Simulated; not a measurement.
Species: Cf2+. Configuration: [Rn] 5f9 6f1 (not the ground configuration).

Method: scalar-relativistic Kohn-Sham, r2SCAN, spin-unpolarised, spherical densities, finite nucleus; meta-GGA in the generalised Kohn-Sham scheme; Fermi nuclear charge, rms radius 5.84 fm (estimated from 0.836 A^(1/3) + 0.57 fm); computed with a radial shooting solver on a logarithmic mesh with Libxc functionals.

Energy parts (eV):
part                       energy
total                  -895676.65
kinetic                1082791.19
electron-nucleus      -2292156.03
Hartree                 328088.64
exchange-correlation    -14400.45

Orbitals (lengths in bohr, moments of r in powers of bohr; <r^-3> diverges for s and p1/2; r(90%) holds 90 % of the orbital's charge):
orbital  occ.  eigenvalue (eV)      <r^2>  r(90%)      <r>  <r^-3>
1s          2        -135657.2  0.0002180  0.0231  0.01240       -
2s          2        -26058.31   0.003226  0.0815  0.05198       -
2p          6        -21141.03   0.002992  0.0809  0.04935   62490
3s          2        -6745.299    0.02067   0.197   0.1342       -
3p          6        -5396.145    0.02277   0.210   0.1400   15570
3d         10        -4333.629    0.01910   0.198   0.1279    1622
4s          2        -1807.428    0.09407   0.412   0.2888       -
4p          6        -1366.577     0.1116   0.452   0.3136    4236
4d         10        -959.8408     0.1210   0.479   0.3245   407.7
4f         14        -543.9661     0.1159   0.485   0.3157   93.26
5s          2        -431.6395     0.3904   0.832   0.5912       -
5p          6        -291.9465     0.4999   0.947   0.6676    1061
5d         10        -153.7672     0.6769    1.12   0.7721   86.00
5f          9         -27.7415      1.525    1.78    1.123   10.38
6s          2         -80.8221      1.867    1.84    1.293       -
6p          6         -47.1959      2.849    2.29    1.594   171.5
6d          0         -18.0508      6.578    3.60    2.392   7.428
6f          1          -5.9700      40.57    8.71    6.036  0.1523
7s          0         -18.5236      11.17    4.52    3.163       -
7p          0         -12.5634      19.29    5.92    4.169   20.81

The highest occupied level is 6f at -5.970 eV. The configuration is held as typed, so some empty levels lie below it. Summed over all electrons, <r^2> = 89.76 bohr^2, which gives a Langevin (diamagnetic) susceptibility term of -71.1 x 10^-6 cm^3/mol. The density falls to 0.001 e/bohr^3 at r = 3.76 bohr.

The run behind this needed 0.2 s of wall time on one thread (processor not recorded).
